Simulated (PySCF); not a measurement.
Species: C3H10FNSi2.
Geometry (GFN2-xTB, Å), atoms numbered from 1 in this order:
```xyz
17
C3H10FNSi2 angstrom
F      2.7245    1.2424   -0.5672
C      2.1250    0.0205   -0.3461
C      0.6225    0.1219   -0.5279
C     -0.0535   -1.2234   -0.2480
Si    -1.9075   -0.9175    0.0495
N     -1.7336    0.6899    0.6751
Si    -0.1852    1.4635    0.5670
H      2.3850   -0.2686    0.6779
H      2.5866   -0.6809   -1.0520
H      0.4378    0.3870   -1.5738
H      0.3838   -1.6565    0.6541
H      0.1427   -1.9296   -1.0559
H     -2.6975   -0.9351   -1.1879
H     -2.4911   -1.8090    1.0554
H     -2.5139    1.1721    1.0839
H      0.4527    1.5734    1.8833
H     -0.2855    2.7620   -0.0970
```

The closed-shell SCF was solved with PySCF and density fitting under several settings on one GFN2-xTB geometry (grid level 2 and gas phase unless stated).

```csv
settings,basis functions,SCF cycles,E (Eh),HOMO (eV),LUMO (eV),dipole (D)
PBE0/pcSseg-1,183,12,-853.3667,-7.24,0.46,1.82
PBE0/def2-SVPD,231,12,-853.0545,-7.27,0.16,1.83
"mPW1PW91/IGLO-II, grid level 3, fitting basis def2-qzvpp-jkfit",240,10,-853.9785,-7.25,0.61,1.81
```

Problem. Estimate the row for these settings: BP86/6-31G*.

Solution. 
```csv
settings,basis functions,SCF cycles,E (Eh),HOMO (eV),LUMO (eV),dipole (D)
BP86/6-31G*,126,14,-853.9481,-5.72,-0.21,1.50
```

Problem. Over all rows, what range does the HOMO–LUMO gap span?

Solution. From 5.51 eV (BP86/6-31G*) to 7.86 eV (mPW1PW91/IGLO-II, grid level 3, fitting basis def2-qzvpp-jkfit). The functional of the narrowest has no exact exchange, that of the widest 25 % exact exchange.

Problem. Compare two rows with the functional PBE0: PBE0/pcSseg-1 and PBE0/def2-SVPD. Which energy is lower, and by how much?

Solution. PBE0/pcSseg-1 (183 functions) lies 0.3122 Eh or 196 kcal/mol below PBE0/def2-SVPD (231 functions). The smaller set gives the lower energy; the two sets aren't nested, so the variational bound doesn't order them by size.

Whole jobs, the steps after the SCF included, on an Arm Neoverse V2 with one thread, on a shared host:

```tsv
settings	work after the SCF	wall time	peak memory
PBE0/pcSseg-1	shieldings, ring-centre shieldings, charges and field gradients, density and orbital grids written	27 s	0.99 GiB
PBE0/def2-SVPD	6 singlets by full TDDFT, 2 Tamm–Dancoff triplets, polarisability, density and orbital grids written	36 s	0.89 GiB
mPW1PW91/IGLO-II, grid level 3, fitting basis def2-qzvpp-jkfit	6 singlets by full TDDFT, 2 Tamm–Dancoff triplets, polarisability	36 s	0.91 GiB
BP86/6-31G*	shieldings, ring-centre shieldings	20 s	0.63 GiB
```

Cycle counts include a coarse-grid stage where the run had one. All basis functions are spherical, in the Pople sets too.

One conformer stands for the species.
